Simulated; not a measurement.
Relaxation of Mn(dadMe)Br2 (C₄H₈Br₂MnN₂) with UKS PBE-D4/def2-SVP.

```sh
$ dft run in.yaml --threads 4 --pin off --events-out ev --progress --plain --max-ram 9574MiB
```

```yaml
crystal:
  periodic: [false, false, false]
  atoms:
    - {symbol: Mn, position_ang: [-1.317320, 0.006220, -0.933810]}
    - {symbol: N, position_ang: [-0.756200, -0.009540, 1.140770]}
    - {symbol: C, position_ang: [-1.554940, 0.000820, 2.336550]}
    - {symbol: C, position_ang: [0.538490, -0.005560, 1.252810]}
    - {symbol: C, position_ang: [1.360780, -0.007570, 0.092190]}
    - {symbol: N, position_ang: [0.825820, 0.008430, -1.092150]}
    - {symbol: C, position_ang: [1.689840, 0.000380, -2.241760]}
    - {symbol: H, position_ang: [-2.192710, 0.889280, 2.331700]}
    - {symbol: H, position_ang: [-0.938530, 0.000040, 3.242860]}
    - {symbol: H, position_ang: [-2.207710, -0.876400, 2.339080]}
    - {symbol: H, position_ang: [1.015830, 0.000100, 2.232670]}
    - {symbol: H, position_ang: [2.443300, -0.024490, 0.218010]}
    - {symbol: H, position_ang: [2.748600, -0.009390, -1.959750]}
    - {symbol: H, position_ang: [1.467470, -0.880330, -2.850420]}
    - {symbol: H, position_ang: [1.483150, 0.885100, -2.850520]}
    - {symbol: Br, position_ang: [-2.328450, 1.917610, -1.577730]}
    - {symbol: Br, position_ang: [-2.277410, -1.894700, -1.680490]}
basis:
  gaussian: {orbitals: def2-SVP}
magnetization: {spin_polarized: true, initial_magnetization: 5}
hamiltonian: {xc: pbe, dispersion: d4}
scf: {lower_state_search: "off"}
output: {orbitals: {seedname: orbitals}}
relax: {f_tol: 0.03, max_steps: 70}
```

It took 80 s on 4 threads of Arm Neoverse V2 on a shared host.

Positions (Å) and forces (eV/Å) at steps 1, 2, 3, 4, 6, 7, 8, 9, 10, 11, 12 of 12:

```xyz
17
step=1 energy=-178612.8752 eV
Mn   -1.317    0.006   -0.934    0.998   -0.010    0.704
N    -0.756   -0.010    1.141   -0.123    0.006   -0.396
C    -1.555    0.001    2.337    0.157    0.002   -0.317
C     0.538   -0.006    1.253   -0.269    0.000    0.343
C     1.361   -0.008    0.092    0.229   -0.004   -0.367
N     0.826    0.008   -1.092   -0.409   -0.007    0.018
C     1.690    0.000   -2.242   -0.258    0.013    0.250
H    -2.193    0.889    2.332   -0.387    0.409    0.011
H    -0.939    0.000    3.243    0.231    0.000    0.469
H    -2.208   -0.876    2.339   -0.394   -0.406    0.017
H     1.016    0.000    2.233    0.306    0.000    0.602
H     2.443   -0.024    0.218    0.670   -0.003    0.086
H     2.749   -0.009   -1.960    0.530   -0.006    0.064
H     1.467   -0.880   -2.850   -0.125   -0.413   -0.374
H     1.483    0.885   -2.851   -0.107    0.406   -0.372
Br   -2.328    1.918   -1.578   -0.546    1.116   -0.335
Br   -2.277   -1.895   -1.680   -0.503   -1.103   -0.405
17
step=2 energy=-178613.0879 eV
Mn   -1.297    0.007   -0.919    0.148   -0.002    0.105
N    -0.723   -0.008    1.150    0.141    0.003   -0.080
C    -1.573    0.001    2.318    0.092    0.003   -0.081
C     0.576   -0.006    1.289   -0.398   -0.001    0.295
C     1.407   -0.008    0.116    0.144    0.007   -0.472
N     0.845    0.006   -1.063   -0.025   -0.006    0.160
C     1.666   -0.001   -2.253   -0.050    0.002    0.113
H    -2.225    0.894    2.286   -0.097    0.112   -0.029
H    -0.996    0.002    3.264    0.025    0.000    0.100
H    -2.238   -0.882    2.294   -0.099   -0.113   -0.025
H     1.049   -0.002    2.287    0.077    0.002    0.156
H     2.505   -0.020    0.231    0.173   -0.006    0.019
H     2.750   -0.013   -2.021    0.106   -0.002   -0.010
H     1.413   -0.886   -2.865   -0.061   -0.113   -0.082
H     1.431    0.889   -2.865   -0.054    0.113   -0.084
Br   -2.326    2.007   -1.566   -0.069    0.226   -0.031
Br   -2.265   -1.982   -1.683   -0.054   -0.225   -0.056
17
step=3 energy=-178613.1183 eV
Mn   -1.281    0.007   -0.908   -0.063    0.001   -0.044
N    -0.698   -0.008    1.152    0.158   -0.001    0.098
C    -1.589    0.003    2.293    0.006    0.005   -0.003
C     0.597   -0.004    1.314   -0.245    0.004    0.088
C     1.438   -0.007    0.128    0.001   -0.012   -0.259
N     0.856    0.007   -1.041    0.146    0.005    0.116
C     1.637   -0.003   -2.259   -0.001   -0.007    0.007
H    -2.248    0.896    2.229    0.034   -0.025   -0.014
H    -1.051    0.007    3.268   -0.034    0.001   -0.061
H    -2.256   -0.885    2.241    0.032    0.021   -0.010
H     1.063    0.000    2.321   -0.004    0.003   -0.032
H     2.543   -0.023    0.233   -0.032    0.002    0.006
H     2.735   -0.018   -2.075   -0.069    0.000   -0.011
H     1.350   -0.889   -2.866   -0.001    0.025    0.037
H     1.375    0.892   -2.866    0.001   -0.021    0.033
Br   -2.273    2.073   -1.512    0.031   -0.012    0.030
Br   -2.198   -2.048   -1.652    0.040    0.012    0.019
17
step=4 energy=-178613.1242 eV
Mn   -1.284    0.008   -0.910   -0.058    0.000   -0.040
N    -0.698   -0.008    1.150    0.116   -0.010    0.094
C    -1.598    0.005    2.281    0.006    0.006   -0.010
C     0.595   -0.003    1.315   -0.140   -0.002    0.001
C     1.438   -0.010    0.125   -0.045    0.018   -0.133
N     0.853    0.007   -1.040    0.128    0.000    0.078
C     1.622   -0.006   -2.264   -0.008   -0.003    0.010
H    -2.257    0.897    2.204    0.018   -0.016   -0.009
H    -1.071    0.015    3.260   -0.014    0.002   -0.022
H    -2.261   -0.884    2.225    0.017    0.016   -0.004
H     1.060    0.006    2.323    0.001    0.004   -0.021
H     2.543   -0.025    0.230   -0.019   -0.013    0.007
H     2.721   -0.027   -2.091   -0.026   -0.001   -0.006
H     1.323   -0.890   -2.866   -0.002    0.016    0.021
H     1.358    0.891   -2.865    0.001   -0.016    0.017
Br   -2.226    2.118   -1.446    0.008   -0.023    0.015
Br   -2.119   -2.092   -1.631    0.017    0.022    0.002
17
step=6 energy=-178613.1319 eV
Mn   -1.289    0.008   -0.913   -0.011   -0.002   -0.009
N    -0.690   -0.018    1.154   -0.182   -0.038   -0.075
C    -1.603    0.030    2.269   -0.015    0.017    0.006
C     0.594    0.007    1.318    0.242    0.014   -0.049
C     1.440   -0.019    0.123    0.041   -0.015    0.244
N     0.860    0.017   -1.034   -0.131    0.038   -0.146
C     1.608   -0.030   -2.265   -0.001   -0.015   -0.016
H    -2.267    0.910    2.140   -0.012    0.003    0.006
H    -1.095    0.084    3.255    0.017    0.005    0.020
H    -2.254   -0.868    2.234   -0.029   -0.010    0.023
H     1.064    0.044    2.322    0.004    0.017    0.022
H     2.543   -0.066    0.234    0.015   -0.017   -0.004
H     2.707   -0.093   -2.113    0.027   -0.006    0.009
H     1.259   -0.905   -2.853    0.001   -0.005   -0.014
H     1.367    0.874   -2.863    0.012    0.011   -0.035
Br   -2.304    2.138   -1.228    0.004   -0.060    0.017
Br   -1.938   -2.112   -1.780    0.019    0.062    0.000
17
step=7 energy=-178613.1413 eV
Mn   -1.292    0.008   -0.915   -0.018   -0.003   -0.015
N    -0.691   -0.028    1.156   -0.182   -0.046   -0.102
C    -1.605    0.050    2.268   -0.017    0.017    0.033
C     0.593    0.015    1.317    0.247    0.046   -0.036
C     1.439   -0.023    0.123    0.061   -0.091    0.246
N     0.862    0.028   -1.035   -0.158    0.074   -0.139
C     1.607   -0.049   -2.267    0.021   -0.027   -0.024
H    -2.275    0.922    2.107    0.002   -0.013    0.005
H    -1.098    0.141    3.254    0.010    0.004   -0.009
H    -2.250   -0.853    2.264   -0.025    0.002    0.026
H     1.066    0.080    2.319   -0.013    0.018    0.014
H     2.540   -0.107    0.236   -0.005    0.007   -0.017
H     2.704   -0.147   -2.116    0.001   -0.005    0.013
H     1.228   -0.917   -2.848    0.004    0.010   -0.004
H     1.394    0.857   -2.871    0.015    0.002   -0.032
Br   -2.402    2.119   -1.066    0.032   -0.127    0.012
Br   -1.818   -2.094   -1.927    0.025    0.132    0.031
17
step=8 energy=-178613.1526 eV
Mn   -1.287    0.008   -0.911   -0.080   -0.002   -0.058
N    -0.692   -0.041    1.158   -0.120   -0.032   -0.064
C    -1.603    0.069    2.273   -0.035    0.027    0.057
C     0.593    0.024    1.316    0.185    0.002   -0.008
C     1.438   -0.037    0.124    0.077    0.004    0.180
N     0.863    0.040   -1.037   -0.105    0.028   -0.092
C     1.612   -0.069   -2.266    0.041   -0.023   -0.049
H    -2.278    0.932    2.083    0.026   -0.048    0.011
H    -1.089    0.199    3.253   -0.012   -0.005   -0.064
H    -2.243   -0.839    2.307    0.006    0.038    0.016
H     1.066    0.121    2.317   -0.031    0.015   -0.020
H     2.538   -0.141    0.237   -0.048   -0.017   -0.025
H     2.705   -0.208   -2.107   -0.057    0.004    0.010
H     1.202   -0.926   -2.844    0.017    0.043    0.019
H     1.438    0.843   -2.877    0.016   -0.035   -0.002
Br   -2.531    2.063   -0.932    0.090   -0.201    0.001
Br   -1.733   -2.036   -2.092    0.032    0.202    0.087
17
step=9 energy=-178613.1623 eV
Mn   -1.277    0.007   -0.905   -0.121    0.000   -0.086
N    -0.692   -0.047    1.158   -0.037   -0.033   -0.016
C    -1.596    0.082    2.279   -0.029    0.012    0.035
C     0.598    0.026    1.317    0.089    0.060   -0.016
C     1.440   -0.036    0.127    0.018   -0.092    0.087
N     0.864    0.046   -1.036   -0.028    0.052   -0.029
C     1.621   -0.081   -2.261    0.020   -0.020   -0.037
H    -2.274    0.940    2.079    0.022   -0.041    0.006
H    -1.073    0.231    3.250   -0.013   -0.007   -0.057
H    -2.236   -0.825    2.338    0.014    0.041    0.007
H     1.066    0.143    2.317   -0.027   -0.005   -0.026
H     2.538   -0.169    0.237   -0.037    0.023   -0.016
H     2.710   -0.237   -2.091   -0.055    0.006    0.007
H     1.202   -0.935   -2.838    0.013    0.040    0.017
H     1.469    0.829   -2.881    0.011   -0.039    0.011
Br   -2.639    1.985   -0.878    0.118   -0.196   -0.002
Br   -1.721   -1.959   -2.210    0.041    0.197    0.115
17
step=10 energy=-178613.1703 eV
Mn   -1.265    0.008   -0.895   -0.109    0.000   -0.080
N    -0.690   -0.052    1.159   -0.030    0.005    0.012
C    -1.590    0.092    2.282   -0.015    0.000    0.001
C     0.601    0.034    1.317    0.060   -0.076   -0.020
C     1.441   -0.049    0.130    0.026    0.099    0.068
N     0.864    0.050   -1.034    0.000   -0.019   -0.033
C     1.624   -0.094   -2.257   -0.001    0.007   -0.014
H    -2.274    0.942    2.070    0.004   -0.012    0.004
H    -1.060    0.264    3.245   -0.005   -0.002   -0.019
H    -2.225   -0.816    2.365    0.007    0.017    0.003
H     1.066    0.155    2.317   -0.009    0.026   -0.009
H     2.539   -0.172    0.236   -0.030   -0.040   -0.008
H     2.706   -0.275   -2.078   -0.017    0.002    0.002
H     1.190   -0.936   -2.837    0.003    0.011    0.004
H     1.499    0.819   -2.878    0.004   -0.016    0.004
Br   -2.723    1.901   -0.837    0.090   -0.121   -0.004
Br   -1.703   -1.872   -2.305    0.023    0.117    0.087
17
step=11 energy=-178613.1735 eV
Mn   -1.256    0.007   -0.891   -0.028   -0.002   -0.018
N    -0.687   -0.056    1.159    0.004   -0.019    0.015
C    -1.588    0.096    2.281    0.007   -0.009   -0.015
C     0.606    0.030    1.319    0.006    0.063   -0.039
C     1.446   -0.042    0.134   -0.021   -0.063    0.020
N     0.867    0.055   -1.032    0.009    0.014   -0.001
C     1.627   -0.096   -2.255   -0.013    0.010    0.009
H    -2.273    0.942    2.064   -0.004    0.006   -0.001
H    -1.056    0.275    3.240    0.000    0.002    0.007
H    -2.221   -0.811    2.372   -0.001   -0.001    0.003
H     1.066    0.169    2.318    0.005   -0.017    0.007
H     2.540   -0.190    0.236   -0.005    0.018    0.002
H     2.707   -0.284   -2.072    0.005   -0.002   -0.003
H     1.189   -0.936   -2.834   -0.001   -0.005   -0.004
H     1.510    0.816   -2.877    0.004    0.000   -0.002
Br   -2.757    1.847   -0.829    0.017   -0.012    0.000
Br   -1.719   -1.822   -2.334    0.013    0.019    0.019
17
step=12 energy=-178613.1739 eV
Mn   -1.259    0.008   -0.891    0.006    0.001    0.002
N    -0.688   -0.056    1.159    0.005    0.006    0.004
C    -1.589    0.095    2.282    0.005   -0.006   -0.004
C     0.604    0.034    1.318   -0.006   -0.011   -0.008
C     1.443   -0.044    0.133   -0.007   -0.008   -0.008
N     0.865    0.055   -1.033    0.014    0.009    0.008
C     1.624   -0.095   -2.256   -0.002    0.001    0.008
H    -2.277    0.939    2.064   -0.001    0.003    0.000
H    -1.058    0.276    3.241   -0.001    0.001    0.002
H    -2.220   -0.814    2.374    0.001    0.000    0.002
H     1.066    0.166    2.317   -0.002    0.005    0.000
H     2.537   -0.190    0.236   -0.004    0.005    0.000
H     2.703   -0.286   -2.075    0.002    0.000    0.000
H     1.184   -0.934   -2.837   -0.001   -0.002   -0.001
H     1.508    0.817   -2.878    0.001    0.000    0.001
Br   -2.743    1.859   -0.830   -0.002    0.001   -0.002
Br   -1.700   -1.830   -2.325   -0.009   -0.006   -0.003
```
